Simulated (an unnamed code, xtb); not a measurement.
Zero-point energy: GFN2-xTB against PBE0 for 8 period-3 main-group species (kcal/mol; each level at its own relaxed geometries; xtb for GFN2-xTB; the unnamed code for the rest; where no basis is named, def2-TZVP; DFT functionals carry a dispersion term only where D3 is named).

```json
[
 {"species": "C2H3FSi (SMILES FC#C[SiH3]), singlet", "quantity": "harmonic zero-point energy", "GFN2-xTB": "21.74"},
 {"species": "C2H11NSi2 (SMILES C[SiH2][SiH2]CN), singlet", "quantity": "harmonic zero-point energy", "GFN2-xTB": "76.73"},
 {"species": "CH5NSi2 (SMILES [SiH3]C1=N[SiH2]1), singlet", "quantity": "harmonic zero-point energy", "GFN2-xTB": "30.62"},
 {"species": "C2H10Si2 (SMILES C[SiH2]C[SiH3]), singlet", "quantity": "harmonic zero-point energy", "GFN2-xTB": "64.78"},
 {"species": "CH6OSi2 (SMILES O=C([SiH3])[SiH3]), singlet", "quantity": "harmonic zero-point energy", "GFN2-xTB": "34.70"},
 {"species": "C2H6OSi2 (SMILES C1=C[SiH2][SiH2]O1), singlet", "quantity": "harmonic zero-point energy", "GFN2-xTB": "42.95"},
 {"species": "C2H7NSi (SMILES C=C[SiH2]N), singlet", "quantity": "harmonic zero-point energy", "GFN2-xTB": "51.78"},
 {"species": "CH2(SiH3)2, singlet", "quantity": "harmonic zero-point energy", "GFN2-xTB": "46.41"}
]
```

### Question
In which direction, and by how much, should these GFN2-xTB values differ from PBE0?

### Answer
Over these rows GFN2-xTB lies above PBE0 in 0 and below it in 8. Mean signed difference -1.60 kcal/mol (median -1.49), mean absolute 1.60 kcal/mol. Range: -2.12 (C2H11NSi2 (SMILES C[SiH2][SiH2]CN), singlet) to -1.13 (CH6OSi2 (SMILES O=C([SiH3])[SiH3]), singlet); the mean absolute value is 3.3 % of the mean PBE0 value.

```tsv
species	quantity	GFN2-xTB	PBE	PBE0	GFN2-xTB − PBE0
C2H11NSi2 (SMILES C[SiH2][SiH2]CN), singlet	harmonic zero-point energy	76.73	76.39	78.86	-2.12
C2H6OSi2 (SMILES C1=C[SiH2][SiH2]O1), singlet	harmonic zero-point energy	42.95	43.37	44.98	-2.03
C2H7NSi (SMILES C=C[SiH2]N), singlet	harmonic zero-point energy	51.78	52.00	53.65	-1.87
CH2(SiH3)2, singlet	harmonic zero-point energy	46.41	46.54	47.94	-1.54
C2H3FSi (SMILES FC#C[SiH3]), singlet	harmonic zero-point energy	21.74	22.29	23.18	-1.44
C2H10Si2 (SMILES C[SiH2]C[SiH3]), singlet	harmonic zero-point energy	64.78	64.32	66.20	-1.43
CH5NSi2 (SMILES [SiH3]C1=N[SiH2]1), singlet	harmonic zero-point energy	30.62	30.69	31.88	-1.26
CH6OSi2 (SMILES O=C([SiH3])[SiH3]), singlet	harmonic zero-point energy	34.70	34.48	35.83	-1.13
```

PBE0 is itself an approximate functional, so these are differences between two approximations. How the rows were picked: each rests on the lowest structure that PBE0 found for a species, here main-group singlets alone, and only if it has the bonds drawn (isomer and cluster sets apart). 278 such values of this class stand on points that pass the checks (modes over 15 cm⁻¹, clear bonding, no singlet with degenerate open orbitals and, where defined, T1 under 0.022 for singlets or 0.03 for open shells and <S²> within 0.1 of the pure value); species with a large T1 in CCSD(T) are not taken. For 147 of them GFN2-xTB reaches like points (same bonds, angles within 12°, torsions within 30°, angle sums at three-coordinate atoms within 8°) that pass too; the other 131 are left out, so the spread may be understated. These 8, one a species, are a random draw from those not tabulated elsewhere. Differences are taken before rounding.
